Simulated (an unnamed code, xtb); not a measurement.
## Relative energy of two isomers of C6H9PSi

We compare X, `[SiH3]Pc1ccccc1`, a singlet, with Y, `CC1=PC([SiH3])=CC=C1`, a singlet. Both are isolated molecules in the gas phase, relaxed with B3LYP-D3(BJ)/def2-SVP; the shapes shown needn't be the lowest conformers.

X (Å):

```xyz
17

C     0.2458    0.7883    0.0581
C     1.5202    0.3174   -0.2992
C     1.6876   -0.4946   -1.4232
C     0.5843   -0.8587   -2.2004
C    -0.6885   -0.3989   -1.8512
C    -0.8556    0.4246   -0.7359
P    -0.0592    1.8926    1.5122
Si   -0.4510    0.2229    3.0136
H    -0.5312    0.7979    4.3893
H     0.6063   -0.8294    2.9772
H    -1.7639   -0.3901    2.6630
H     1.3021    2.0678    1.9071
H     2.3884    0.5849    0.3081
H     2.6864   -0.8492   -1.6897
H     0.7164   -1.4974   -3.0768
H    -1.5564   -0.6759   -2.4548
H    -1.8531    0.7925   -0.4798
```

Y (Å):

```xyz
17

C    -0.6020    2.1411    0.9374
C     0.0841    0.8649    0.5054
C     0.4997    0.7308   -0.8251
C     1.1412   -0.3961   -1.3406
C     1.4409   -1.5266   -0.5713
C     1.1320   -1.6487    0.7894
P     0.3231   -0.3883    1.7062
Si    1.5991   -3.2336    1.7028
H    -0.8788    2.1181    2.0019
H    -1.5217    2.3115    0.3529
H     0.0531    3.0139    0.7774
H     0.3090    1.5665   -1.5091
H     1.4233   -0.3964   -2.3968
H     1.9469   -2.3574   -1.0763
H     2.2560   -4.1606    0.7347
H     2.5436   -2.9527    2.8232
H     0.3940   -3.9016    2.2750
```

Quicker runs give these differences E(Y) − E(X): GFN2-xTB +13.2 kcal/mol; HF/STO-3G +7.3 kcal/mol (at GFN2-xTB geometries); r2SCAN-D4/def2-SVP +4.9 kcal/mol (at GFN2-xTB geometries).

Question: Estimate E(Y) − E(X) at the level CCSD(T)/def2-SVP + ΔMP2/def2-TZVPP.

Answer: Calculated at CCSD(T)/def2-SVP + ΔMP2/def2-TZVPP: E(Y) − E(X) = +3.3 kcal/mol, so structure X lies lower.

Level by level:

```json
{"level": "GFN2-xTB", "geometry": "GFN2-xTB", "E(Y) − E(X) (kcal/mol)": "+13.2", "departure from the last row (kcal/mol)": "+9.9", "job, with rough time for the two": "optimisation"}
{"level": "HF/STO-3G", "geometry": "GFN2-xTB", "E(Y) − E(X) (kcal/mol)": "+7.3", "departure from the last row (kcal/mol)": "+4.0", "job, with rough time for the two": "single point, 0.48 s"}
{"level": "r2SCAN-D4/def2-SVP", "geometry": "GFN2-xTB", "E(Y) − E(X) (kcal/mol)": "+4.9", "departure from the last row (kcal/mol)": "+1.6", "job, with rough time for the two": "single point, 4.4 s"}
{"level": "B3LYP-D3(BJ)/def2-SVP", "geometry": "B3LYP-D3(BJ)/def2-SVP", "E(Y) − E(X) (kcal/mol)": "+6.4", "departure from the last row (kcal/mol)": "+3.1", "job, with rough time for the two": "optimisation, 59 s"}
{"level": "HF/def2-SVP", "geometry": "B3LYP-D3(BJ)/def2-SVP", "E(Y) − E(X) (kcal/mol)": "+9.6", "departure from the last row (kcal/mol)": "+6.3", "job, with rough time for the two": "part of the CCSD(T) run"}
{"level": "MP2/def2-SVP", "geometry": "B3LYP-D3(BJ)/def2-SVP", "E(Y) − E(X) (kcal/mol)": "+1.8", "departure from the last row (kcal/mol)": "−1.5", "job, with rough time for the two": "part of the CCSD(T) run"}
{"level": "CCSD(T)/def2-SVP", "geometry": "B3LYP-D3(BJ)/def2-SVP", "E(Y) − E(X) (kcal/mol)": "+3.5", "departure from the last row (kcal/mol)": "+0.2", "job, with rough time for the two": "single point"}
{"level": "CCSD(T)/def2-SVP + ΔMP2/def2-TZVPP", "geometry": "B3LYP-D3(BJ)/def2-SVP", "E(Y) − E(X) (kcal/mol)": "+3.3", "departure from the last row (kcal/mol)": "", "job, with rough time for the two": "single point, 1.7 min"}
```

As drawn, Y has 3 C–C, 2 C=C, 1 C–Si, 1 C=P, 1 C–H in place of 1 P–Si, 6 C∷C, 1 P–H (∷ is an aromatic bond). Structure X has a 6-membered ring (with an aromatic ring), Y a 6-membered ring.

The levels shown agree on the order. The largest departure from CCSD(T)/def2-SVP + ΔMP2/def2-TZVPP is that of GFN2-xTB, 9.9 kcal/mol. A small imaginary or near-zero mode remains, so no thermal terms are given. The last row adds to CCSD(T) the change of the MP2 difference between the two basis sets, here −0.2 kcal/mol.

The correlated steps freeze 16 core orbitals. Codes used: unnamed code, xtb 6.7.1; the last row on 4 threads of Arm Neoverse V2 on a shared host.
